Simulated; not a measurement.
Reaction (redistribution): `C[O][SnH2][F]` + `C[NH][GeH]([Cl])[O]C` → `C[NH][SnH]([F])[O]C` + `C[O][GeH2][Cl]`

Calculated with an electronic-structure code (gas phase, PBE0-D4/def2-TZVP geometries, no zero-point term in ΔE). CCSD(T)/CBS is the MP2 limit (def2-TZVPP, def2-QZVPP) plus CCSD(T) − MP2 in def2-TZVPP, frozen cores. Functionals use def2-TZVPP. Elements past krypton have def2 core potentials. For Ge, Sn outer-core shells are correlated without core-valence functions, which leaves a few kJ/mol of doubt a bond. Scalar relativity is left out up to krypton. Each species was taken in one conformer, which may not be the lowest.

`C[O][SnH2][F]`:

Cartesian coordinates in Å:
```
C -0.987 -0.997 0.443
O 0.363 -0.623 0.602
Sn 1.057 0.977 -0.260
F 0.909 0.635 -2.146
H -1.190 -1.828 1.123
H -1.682 -0.183 0.691
H -1.200 -1.331 -0.579
H 0.024 2.300 0.017
H 2.707 1.049 0.109
```

`C[NH][GeH]([Cl])[O]C`:

Z-matrix (Å, degrees):
```
C
N 1 1.450
H 1 1.093 2 110.0
H 1 1.091 2 109.4 3 117.4
H 1 1.098 2 114.2 3 -121.6
Ge 2 1.814 1 122.9 3 -160.2
H 2 1.010 1 113.1 3 58.4
O 6 1.759 2 107.5 1 165.6
Cl 6 2.156 2 105.2 1 47.4
H 6 1.532 2 120.1 1 -74.2
C 8 1.414 6 119.9 2 -57.6
H 11 1.095 8 111.2 6 -72.4
H 11 1.092 8 107.6 6 168.8
H 11 1.095 8 112.0 6 49.3
```

`C[NH][SnH]([F])[O]C`:

Z-matrix (Å, degrees):
```
C
N 1 1.454
H 1 1.095 2 109.9
H 1 1.091 2 109.5 3 117.5
H 1 1.098 2 114.3 3 -121.5
Sn 2 1.998 1 120.9 3 -156.3
H 2 1.010 1 112.6 3 62.6
O 6 1.943 2 107.5 1 147.9
F 6 1.922 2 100.7 1 34.4
H 6 1.697 2 125.1 1 -86.5
C 8 1.412 6 120.9 2 -45.0
H 11 1.096 8 111.3 6 -81.4
H 11 1.094 8 108.0 6 159.9
H 11 1.097 8 112.6 6 40.4
```

`C[O][GeH2][Cl]`:

Cartesian coordinates in Å:
```
C -0.712 1.160 0.431
O -0.819 -0.127 -0.135
Ge 0.674 -1.041 -0.387
Cl 0.030 -2.904 -1.208
H -1.720 1.569 0.517
H -0.267 1.136 1.435
H -0.120 1.840 -0.195
H 1.369 -1.304 0.958
H 1.566 -0.329 -1.417
```

```
             level  ΔE (kcal/mol)
            PBE-D4            6.9
           PBE0-D4            7.4
    MP2/def2-TZVPP            7.3
SCS-MP2/def2-TZVPP            7.1
    MP2/def2-QZVPP            6.4
SCS-MP2/def2-QZVPP            6.2
      HF/CBS(def2)            7.0
    CCSD/CBS(def2)            6.0
```

(1) What does CCSD(T)/CBS give? (Estimate.)

Largest T1 diagnostic among the species: 0.014.

## Answers

(1) The program gave: +5.9 kcal/mol. The listed levels differ from it by 1.0, 1.5, 1.4, 1.2, 0.5, 0.3, 1.1, 0.1 kcal/mol.

The D4 term adds +0.9 kcal/mol with B3LYP and +0.5 kcal/mol with PBE0; it sums over pairs of atoms, weighted by their polarisabilities, and B3LYP, whose exchange is more repulsive, gets the larger term.

B3LYP here is the variant with VWN-RPA as its local correlation; programs differ in this.

CCSD(T)/CBS has its own doubt, a few kJ/mol and more with outer-core shells, so smaller differences from it don't rank the levels.

Wall-clock times of runs on species here (9 to 14 atoms): PBE-D4/def2-TZVPP single point (4 runs), 1.4 to 2.9 s each on 2 to 4 threads, plus one NVIDIA H100 GPU for 2 of the runs; PBE0-D4/def2-TZVPP single point (4 runs), 1.6 to 2.5 s each on 2 to 4 threads, plus one NVIDIA H100 GPU for 2 of the runs; MP2/def2-QZVPP single point (4 runs), 4.5 to 14 s each on 2 to 4 threads, plus one NVIDIA H100 GPU for 2 of the runs; PBE0-D4/def2-TZVP relaxation (4 runs), 17 to 73 s each on 2 to 4 threads, plus one NVIDIA H100 GPU for 2 of the runs; CCSD(T)/def2-TZVPP single point (4 runs), 7.5 to 80 s each on 2 to 4 threads, plus one NVIDIA H100 GPU for 2 of the runs; PBE0-D4/def2-TZVP vibrational analysis (2 runs), 75 to 90 s each on 4 threads. They ran on AMD EPYC 7B13 or AMD EPYC 7R13 (where recorded). Some hosts and some GPUs were shared, and the program was a development build.
